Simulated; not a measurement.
Neutral chromium, configuration [Ar] 3d4.5 4s1.5 (fractional occupations, a model configuration). All-electron calculation, scalar-relativistic Kohn-Sham, BLYP, spin-unpolarised, spherical densities, finite nucleus; Fermi nuclear charge, rms radius 3.6452 fm. Program: a radial shooting solver on a logarithmic mesh with Libxc functionals.

Local quantities along the radius. ELF = 1/(1 + alpha^2) is the electron localisation function; alpha = (tau - tau_W)/tau_unif compares the Pauli kinetic energy density with that of the uniform gas. tau is taken from the large components.

| r (bohr) | ELF | alpha |
|---|---|---|
| 0.005717 | 1.000 | 0.01786 |
| 0.007625 | 1.000 | 0.02007 |
| 0.01017 | 0.999 | 0.02361 |
| 0.01356 | 0.999 | 0.02948 |
| 0.01809 | 0.998 | 0.03977 |
| 0.02394 | 0.997 | 0.05862 |
| 0.03192 | 0.990 | 0.09928 |
| 0.04258 | 0.963 | 0.1966 |
| 0.05679 | 0.829 | 0.4534 |
| 0.07574 | 0.470 | 1.063 |
| 0.101 | 0.272 | 1.637 |
| 0.1347 | 0.434 | 1.141 |
| 0.1797 | 0.739 | 0.5940 |
| 0.2397 | 0.836 | 0.4429 |
| 0.3197 | 0.669 | 0.7026 |
| 0.4264 | 0.179 | 2.140 |
| 0.5687 | 0.305 | 1.508 |
| 0.7585 | 0.748 | 0.5798 |
| 1.012 | 0.769 | 0.5481 |
| 1.349 | 0.518 | 0.9652 |
| 1.8 | 0.192 | 2.051 |
| 2.381 | 0.164 | 2.254 |
| 3.176 | 0.335 | 1.409 |
| 4.236 | 0.463 | 1.077 |
| 5.65 | 0.376 | 1.288 |
| 7.535 | 0.127 | 2.622 |
| 10.05 | 0.010 | 9.974 |

On this mesh the ELF has minima near r = 0.10, 0.49, 2.1 bohr, which separate the shells, and maxima near 0.24 (0.84), 0.88 (0.79), 4.2 (0.46).

Cost: the calculation behind this took 0.09 s of wall time on one thread (processor not recorded).
